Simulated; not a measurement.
Reactions of C4H6Te, SMILES `C=CC(=C)[TeH]`.

Isolated molecules relaxed with PBE0-D4/def2-TZVP; ΔE leaves out vibrations. CCSD(T)/CBS is the MP2 limit (def2-TZVPP, def2-QZVPP) plus CCSD(T) − MP2 in def2-TZVPP, frozen cores. This one scheme is used for every species, atoms too. Functionals use def2-TZVPP. B3LYP here is the variant with VWN-RPA as its local correlation; programs differ in this. No spin–orbit coupling; open shells (•) take unrestricted orbitals. Spin–orbit coupling would lower the free atoms: a little for C; strongly for Te. def2 core potentials past Kr. Bonds to I, Se, Te are less sure, by a few kJ/mol each and by 10 to 20 or more in all where they break to atoms, as the def2 sets lack core-valence functions. Scalar relativity is left out up to krypton. One conformer a species, not always the lowest.

```csv
reaction,PBE-D4 (kcal/mol),B3LYP-D4 (kcal/mol)
`C=CC(=C)[TeH]` + `CF` → `FC[TeH]` + `C=CC=C`,0.5,1.0
`C=CC(=C)[TeH]` + HCl → `C=C(Cl)[TeH]` + `C=C`,13.1,13.2
`C=CC(=C)[TeH]` + `CC(O)[SeH]` → `CC([SeH])[TeH]` + `C=CC(=C)O`,-7.3,-6.9
`C=CC(=C)[TeH]` → 4 C• + 6 H• + Te•,1065.0,1036.1
`C=CC(=C)[TeH]` + NH₃ → `C=C(N)[TeH]` + `C=C`,8.1,8.2
`C=CC(=C)[TeH]` + `CI` → `[TeH]CI` + `C=CC=C`,2.7,2.5
`C=CC(=C)[TeH]` + `CCl` → `ClC[TeH]` + `C=CC=C`,3.6,3.2
`C=CC(=C)[TeH]` + H–F → `C=CC(=C)F` + H₂Te,5.4,4.8
`C=CC(=C)[TeH]` + `CC[SiH2][SiH3]` → `[SiH3][SiH2]C[TeH]` + `C=CC(=C)C`,-5.2,-5.6
`C=CC(=C)[TeH]` + H₂ → `C=CC=C` + H₂Te,-11.6,-13.3
```

Give the CCSD(T)/CBS values in the same order. (An estimate is asked.)

Computed: 2.3, 13.9, -6.4, 1035.4, 10.3, 2.7, 3.7, 10.3, -6.3, -11.4 kcal/mol.

Largest T1 diagnostic: 0.012, for `C=CC(=C)O`.

Wall-clock times of runs on species here (2 to 14 atoms): PBE-D4/def2-TZVPP single point (23 runs), 0.1 to 4.2 s each on 2 to 4 threads; CCSD(T)/def2-TZVPP single point (23 runs), 0.1 s to 5.9 min each on 2 to 4 threads, plus one NVIDIA H100 GPU for one of the runs. They ran on various AMD EPYC, Arm Neoverse and Intel Xeon processors (where recorded). Some hosts and some GPUs were shared with other jobs. The program was a development build.
